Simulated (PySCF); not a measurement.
The aim was a calculation of C3H2F3, doublet (typed; the unrestricted solution is spin-contaminated), at a GFN2-xTB geometry with PySCF with HF/6-31G, IEF-PCM(water).

Input for PySCF:
```python
from pyscf import gto, scf, solvent

mol = gto.M(
    atom='''
F     2.637444   -0.202212    0.179389
C     1.421884    0.319453    0.005731
C     0.315763   -0.484001    0.119108
C    -0.969483   -0.051154   -0.039295
F    -2.033512   -0.833290    0.071734
F    -1.324679    1.196850   -0.322671
H     1.427290    1.372722   -0.217639
H     0.450451   -1.530642    0.348319
''',
    basis='6-31g',
    charge=0,
    spin=1,
    verbose=4,
)

mf = scf.UHF(mol)
mf = mf.PCM()
mf.with_solvent.method = 'IEFPCM-SMD'
mf.with_solvent.eps = 78.3553
mf.kernel()
```

What the program printed (banner, timings and long lists left out):

```
[INPUT]  7 H      1.427290000000   1.372722000000  -0.217639000000 AA    2.697187200330   2.594068625165  -0.411278104024 Bohr   0.0
[INPUT]  8 H      0.450451000000  -1.530642000000   0.348319000000 AA    0.851229022536  -2.892494174757   0.658227513982 Bohr   0.0

nuclear repulsion = 222.852900924092
number of shells = 34
number of NR pGTOs = 140
number of NR cGTOs = 58
basis = 6-31g
ecp = {}

******** <class 'pyscf.solvent._attach_solvent.PCMUHF'> ********
method = PCMUHF
initial guess = minao
damping factor = 0
level_shift factor = 0
DIIS = <class 'pyscf.scf.diis.CDIIS'>
diis_start_cycle = 1
diis_space = 8
diis_damp = 0
SCF conv_tol = 1e-09
SCF conv_tol_grad = None
SCF max_cycles = 50
direct_scf = True
direct_scf_tol = 1e-13
number electrons alpha = 24  beta = 23
******** <class 'pyscf.solvent.pcm.PCM'> (In testing) ********

WARN: PCM is an experimental feature. It is still in testing.
Features and APIs may be changed in the future.

lebedev_order = 29 (302 grids per sphere)
eps = 78.3553
frozen = False
Set gradient conv threshold to 3.16228e-05
Traceback (most recent call last):
  File "input.py", line 24, in <module>
  File "<string>", line 2, in kernel
  File "site-packages/pyscf/scf/hf.py", line 2099, in scf
  File "site-packages/pyscf/scf/hf.py", line 132, in kernel
  File "site-packages/pyscf/solvent/_attach_solvent.py", line 88, in get_veff
  File "site-packages/pyscf/solvent/ddcosmo.py", line 764, in kernel
  File "site-packages/pyscf/solvent/pcm.py", line 470, in _get_vind
  File "site-packages/pyscf/solvent/pcm.py", line 445, in build
RuntimeError: Unknown implicit solvent model: IEFPCM-SMD
```

What went wrong, and how is it mended?

The model's name is misspelt. The program stops before any SCF cycle: `RuntimeError: Unknown implicit solvent model: IEFPCM-SMD`. Mend: 'IEF-PCM'.
```diff
 mf = mf.PCM()
-mf.with_solvent.method = 'IEFPCM-SMD'
+mf.with_solvent.method = 'IEF-PCM'
 mf.with_solvent.eps = 78.3553
```
The mended run converges to -412.89279 Eh.
